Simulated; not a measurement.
Species: C₃H₇Cl, charge 0, singlet. C3H7Cl (2-chloropropane, SMILES CC(C)Cl).
B3LYP-D3(BJ)/def2-TZVP minimum from the program:
```
C
H 1 1.0889
C 1 1.5157 2 110.39
H 3 1.0891 1 111.28 2 56.03
H 3 1.0908 4 108.52 1 -122.00
H 3 1.0932 4 108.49 5 -117.56
C 1 1.5157 2 110.39 3 -126.37
H 7 1.0891 1 111.28 2 -56.03
H 7 1.0908 8 108.52 1 122.00
H 7 1.0932 8 108.49 9 117.56
Cl 1 1.8287 2 103.80 3 116.81
```
Charge 0, spin multiplicity 1.

Wanted: enthalpy of formation at 298 K (by atomisation, with harmonic B3LYP-D3(BJ) thermal terms and the atoms' measured values of the G2/97 table; no spin-orbit terms), in kJ/mol. Radicals and triplets start from unrestricted determinants; spin-orbit coupling is neglected. CBS(X,Y): correlation extrapolated as X^-3, Hartree-Fock from the larger set. A bracket is a step between two methods taken in the basis named. Functionals run without relativity, which enters their misses. 'core' is core correlation in cc-pwCVTZ (1s frozen past Ne), 'X2C' scalar relativity in cc-pVTZ-DK, both at CCSD(T). For partners of very few electrons the exact lower level stands in for a higher one.

Measured: -34.6 kcal/mol, -144.9 kJ/mol (CRC Handbook, as tabulated in the package chemicals); atomic spin-orbit terms, which the calculations lack, would raise the computed values.

Question: How far off this value is PBE/def2-TZVPD, in which direction, and which of these levels come nearer: r2SCAN/def2-TZVPD, B3LYP/def2-TZVPD, PBE0/def2-TZVPD, wB97M-V/def2-TZVPD, CCSD(T)/CBS(cc-pV(T+d)Z,cc-pV(Q+d)Z) + core + X2C?

Answer: PBE gives -194.2 kJ/mol, 49.3 kJ/mol below it. Errors of the others: r2SCAN/def2-TZVPD -1.4; B3LYP/def2-TZVPD 37.9; PBE0/def2-TZVPD -7.3; wB97M-V/def2-TZVPD -5.7; CCSD(T)/CBS(cc-pV(T+d)Z,cc-pV(Q+d)Z) + core + X2C -9.5; CCSD(T)/CBS(cc-pV(T+d)Z,cc-pV(Q+d)Z) + [CCSDT(Q) - CCSD(T)]/cc-pV(D+d)Z + core + X2C -11.2 kJ/mol. Nearer than PBE: r2SCAN/def2-TZVPD, B3LYP/def2-TZVPD, PBE0/def2-TZVPD, wB97M-V/def2-TZVPD, CCSD(T)/CBS(cc-pV(T+d)Z,cc-pV(Q+d)Z) + core + X2C, CCSD(T)/CBS(cc-pV(T+d)Z,cc-pV(Q+d)Z) + [CCSDT(Q) - CCSD(T)]/cc-pV(D+d)Z + core + X2C. The highest level lies far from the tabulated value, which was not checked at its source: the missing atomic spin-orbit terms explain part of the gap, and other missing terms or a fault of the table are possible.
